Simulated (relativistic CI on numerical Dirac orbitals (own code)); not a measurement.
**Np⁵⁷⁺: q coefficients**

These numbers are calculated, not measured: Dirac-Coulomb-Breit CI, KLI orbitals optimised for each configuration, derivatives by finite differences, unscaled Slater integrals, QED left out (own radial code, finite nucleus).

CI space (outside the closed core [Ar] 3d10): 4s2.4p6, 4s2.4p5.4d, 4s2.4p5.4f, 4s.4p6.4d, 4s.4p6.4f, 4p6.4d2, 4p5.4d3, 4p5.4d2.4f. Double excitations out of closed p, d and f shells are left out; levels of such configurations are missing from the list, as are those of other unlisted configurations, and high levels can miss mixing partners.

With x = (α/α₀)² − 1 an excitation energy changes as ω = ω₀ + qx; K = 2q/ω₀ is the relative enhancement. Terms are leading LS components, so labels can repeat.

Lowest level 4s2.4p6 1S_0.

| Level | ω₀ (cm⁻¹) | q (cm⁻¹) | K |
| --- | --- | --- | --- |
| 4s2.4p5.4d 3P°_0 | 1759539 | 125800 | 0.143 |
| 4s2.4p5.4d 3P°_1 | 1824152 | 140600 | 0.154 |
| 4s2.4p5.4d 3F°_3 | 1844933 | 127100 | 0.138 |
| 4s2.4p5.4d 3D°_2 | 1862192 | 128300 | 0.138 |
| 4s2.4p5.4d 3F°_4 | 2324903 | 667800 | 0.574 |
| 4s2.4p5.4d 1D°_2 | 2354074 | 669100 | 0.568 |
| 4s2.4p5.4d 3D°_3 | 2414247 | 668200 | 0.554 |
| 4s2.4p5.4d 1P°_1 | 2612544 | 696000 | 0.533 |
| 4s2.4p5.4d 3F°_2 | 4398804 | 3.73e+06 | 1.7 |
| 4s2.4p5.4f 3D_1 | 4474029 | 728700 | 0.326 |
| 4s2.4p5.4f 3D_2 | 4540248 | 724900 | 0.319 |
| 4s2.4p5.4f 3G_4 | 4547368 | 682000 | 0.3 |
| 4s2.4p5.4f 3F_3 | 4584766 | 687100 | 0.3 |
| 4s2.4p5.4d 1P°_1 | 4620741 | 3.713e+06 | 1.61 |
| 4s2.4p5.4f 3G_5 | 4676147 | 827700 | 0.354 |
| 4s2.4p5.4f 1F_3 | 4708706 | 845500 | 0.359 |
| 4s2.4p5.4f 3F_4 | 4753391 | 831300 | 0.35 |
| 4s2.4p5.4f 1D_2 | 4763868 | 832000 | 0.349 |
| 4s2.4p5.4d 3P°_2 | 4929302 | 4.275e+06 | 1.73 |
| 4s2.4p5.4d 3F°_3 | 4958153 | 4.275e+06 | 1.72 |
| 4s.4p6.4d 3D_1 | 5851956 | 4.037e+06 | 1.38 |
| 4s.4p6.4d 3D_2 | 5884290 | 4.066e+06 | 1.38 |
| 4s.4p6.4d 3D_3 | 6348418 | 4.605e+06 | 1.45 |

At this charge energies of transitions that change n are usually good to better than 1 %, and those within a shell (Δn = 0) to a few per cent.
